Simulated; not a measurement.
Start from `[CH3][In]([F])[SeH]` and change one element to get `[CH3][In]([F])[TeH]`.

PBE0-D4/def2-TZVP geometries, multiplicity 1. Each molecule was computed in one conformer, which needn't be the lowest.

Elements past krypton have def2 core potentials. Scalar relativity is left out up to krypton.

```csv
property,`[CH3][In]([F])[SeH]`
LUMO energy (PBE0/def2-TZVPP) / eV,-1.30
HOMO–LUMO gap (PBE0/def2-TZVPP) / eV,6.02
LUMO energy (B3LYP/def2-TZVPP) / eV,-1.62
HOMO energy (ωB97M-V/def2-TZVPP) / eV,-9.47
HOMO–LUMO gap (ωB97M-V/def2-TZVPP) / eV,9.79
HOMO–LUMO gap (B3LYP/def2-TZVPP) / eV,5.47
```

Problem. Give the same properties after the change, and the shifts. (Best estimate.)

Solution. The calculation gave: 
| property | `[CH3][In]([F])[TeH]` | shift |
| --- | --- | --- |
| LUMO energy (PBE0/def2-TZVPP) / eV | -1.44 | -0.14 |
| HOMO–LUMO gap (PBE0/def2-TZVPP) / eV | 5.40 | -0.62 |
| LUMO energy (B3LYP/def2-TZVPP) / eV | -1.73 | -0.11 |
| HOMO energy (ωB97M-V/def2-TZVPP) / eV | -8.89 | 0.58 |
| HOMO–LUMO gap (ωB97M-V/def2-TZVPP) / eV | 9.14 | -0.65 |
| HOMO–LUMO gap (B3LYP/def2-TZVPP) / eV | 4.90 | -0.57 |

With PBE0 the HOMO rises by 0.48 eV and the LUMO falls by 0.14 eV, so the gap narrows by about 0.62 eV. PBE moves the HOMO by 0.37 eV and ωB97M-V by 0.58 eV.

B3LYP here is the variant with VWN-RPA as its local correlation; programs differ in this.

Spin–orbit coupling is left out; it splits and shifts lone-pair levels of the heavy atoms by tenths of an eV.

Positive LUMOs are unbound, so they and the gaps depend on the basis.

Wall times of runs on species here (8 atoms): PBE0-D4/def2-TZVPP single point (2 runs), 3.1 to 3.3 s each; B97M-V/def2-TZVPP single point (2 runs), 9 to 10 s each; wB97M-V/def2-TZVPP single point (2 runs), 12 s each; PBE0-D4/def2-TZVP relaxation (2 runs), 29 to 33 s each; PBE0-D4/def2-TZVP vibrational analysis (2 runs), 1.9 min each. They ran on 4 threads (processor not recorded). The program was a development build.
